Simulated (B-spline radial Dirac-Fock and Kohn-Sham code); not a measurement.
Dipole and non-dipole photoemission parameters of Lv 6p3/2

System: atomic livermorium, [Rn] 5f14 6d10 7s2 7p4 (predicted ground configuration); threshold 88.55 eV (orbital energy of the model). Method: Dirac-Hartree-Slater photoionisation with a Latter tail; cross sections with all multipoles, angular parameters from the dipole term and its interference with E2. Computed with a radial finite-basis atomic code.

The run's input, task.json:

```json
{"items": [{
  "Z": 116,
  "q": 0,
  "cfg": [[1, 0, 2], [2, 0, 2], [2, 1, 6], [3, 0, 2], [3, 1, 6], [3, 2, 10], [4, 0, 2], [4, 1, 6], [4, 2, 10], [4, 3, 14], [5, 0, 2], [5, 1, 6], [5, 2, 10], [5, 3, 14], [6, 0, 2], [6, 1, 6], [6, 2, 10], [7, 0, 2], [7, 1, 4]],
  "A": 293,
  "rrms": 6.1226,
  "do": "xps",
  "hv": [70.8, 79.0, 79.8, 103.0, 133.0, 143.0, 150, 200, 300, 504.0, 516.0, 738.0, 800, 1000, 1200.0, 1320.0, 1486.9, 1720.0, 1740.0, 2580.0, 2590.0, 2610.0, 2630.0, 3590.0, 4760.0, 6160.0, 7110.0, 9251.7, 15000]
}]}
```

Run with: `python xray2_run.py task.json out`

| hν (eV) | σ (kb) | β | γ | δ |
| --- | --- | --- | --- | --- |
| 103 | 1170 | 1.494 | -0.304 | 0.052 |
| 133 | 531 | 1.140 | 0.346 | -0.018 |
| 143 | 438 | 0.934 | 0.387 | -0.027 |
| 150 | 388 | 0.788 | 0.393 | -0.030 |
| 200 | 205 | -0.043 | 0.244 | -0.018 |
| 300 | 109 | -0.562 | -0.048 | 0.036 |
| 504 | 56.7 | -0.321 | -0.053 | 0.072 |
| 516 | 55.2 | -0.300 | -0.045 | 0.072 |
| 738 | 35.4 | 0.032 | 0.108 | 0.067 |
| 800 | 31.8 | 0.107 | 0.147 | 0.063 |
| 1000 | 23.7 | 0.306 | 0.248 | 0.051 |
| 1200 | 18.4 | 0.460 | 0.319 | 0.039 |
| 1320 | ? | ? | ? | ? |
| 1486.9 | 13.5 | 0.627 | 0.379 | 0.023 |
| 1720 | 10.9 | 0.732 | 0.402 | 0.013 |
| 1740 | 10.7 | 0.741 | 0.403 | 0.012 |
| 2580 | 5.78 | 0.991 | 0.374 | -0.010 |
| 2590 | 5.75 | 0.994 | 0.374 | -0.010 |
| 2610 | 5.67 | 0.998 | 0.372 | -0.011 |
| 2630 | 5.61 | 1.002 | 0.370 | -0.011 |
| 3590 | 3.34 | 1.170 | 0.270 | -0.020 |
| 4760 | 2.02 | 1.301 | 0.150 | -0.019 |
| 6160 | 1.25 | 1.406 | 0.047 | -0.011 |
| 7110 | 0.954 | 1.459 | 0.006 | -0.004 |
| 9251.7 | 0.568 | 1.547 | -0.019 | 0.012 |
| 15000 | 0.205 | 1.673 | 0.206 | 0.049 |

Q: Give the values at 1320 eV.

A: σ = 16.1 kb, β = 0.536, γ = 0.349, δ = 0.032.
